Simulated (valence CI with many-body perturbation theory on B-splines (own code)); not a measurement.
Results of a calculation; reference values are marked as such.
## A CI+MBPT run for Ts53+

The program does CI of the valence electrons with many-body perturbation theory for a frozen closed Dirac-Fock core.

Command, and the settings that its task file holds:

```sh
python run_cv.py task.json out
```

```
atom Ts  Z=117  mass_number=294  rms_radius_fm=6.1289
core [Kr] 4d10 4f14
valence 5s4
avg = 1
basis = S
breit = 1
cap = 10000
capref = 1200
cscale = 1
de = 0.0
dress = 0
eps = 2e-08
extrap = 1
h = 0.27
hh = 1
l2 = 3
lcore = 6
maxit = 60
n2 = 5
natural = 1
nlev = 21
nno = [3, 3, 3, 2, 1]
nroot = 26
nsp = [3, 3, 2, 1, 0]
pt2 = 1
qed = 1
rpa = 1
s1 = 1
s2 = 1
s3 = 1
screen = 1
tol = 2e-05
whole = 1
```

Q: What became of the run, and why?

A: It gave no result: a shell was given more electrons than it holds. The program said: "a valence shell holds more than 4l+2 electrons".
